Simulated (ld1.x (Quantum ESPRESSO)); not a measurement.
## phosphorus: TM pseudisation with PBE, scalar-relativistic reference atom.

```json
{
  "Element": "phosphorus",
  "Generator": "ld1.x (Quantum ESPRESSO) 7.5",
  "Type": "norm-conserving Troullier–Martins (Kleinman–Bylander form)",
  "Functional": "PBE",
  "Relativity": "scalar-relativistic",
  "Frozen core": "[Ne]",
  "Valence charge": "5",
  "Reference configuration": "3s2 3p2 (charge +1)",
  "Partial waves": "3s (bound): rc 1.30 bohr; 3p (bound): rc 0.60 bohr; 3d channel at -0.15 Ry: rc 1.40 bohr",
  "Local potential": "the d channel",
  "Core correction": "a·sin(br)/r model core, default radius (core density twice the valence density)"
}
```

All-electron outer shells of the reference configuration (PBE, scalar-relativistic, ld1.x):

| shell | level (eV) | outermost node (bohr) | outermost maximum (bohr) |
| --- | --- | --- | --- |
| 3s | -23.29 | 0.65 | 1.56 |
| 3p | -14.22 | 0.64 | 1.76 |

(1) Does this generation succeed?

Answers

(1) No. ld1.x (Quantum ESPRESSO) 7.5 stopped with "run_pseudo: Errors in PS-KS equation": the pseudo-atom solver did not find the valence states with the expected number of nodes, which is the usual sign of a ghost state. The 3p radius of 0.60 bohr lies inside the outermost node of the all-electron wave at 0.64 bohr. Before that it printed "Warning: n=2, l=1 expected 0 nodes, found 3".

Time and hardware: the calculation behind this lasted 0.68 s of wall time on one thread (processor not recorded).
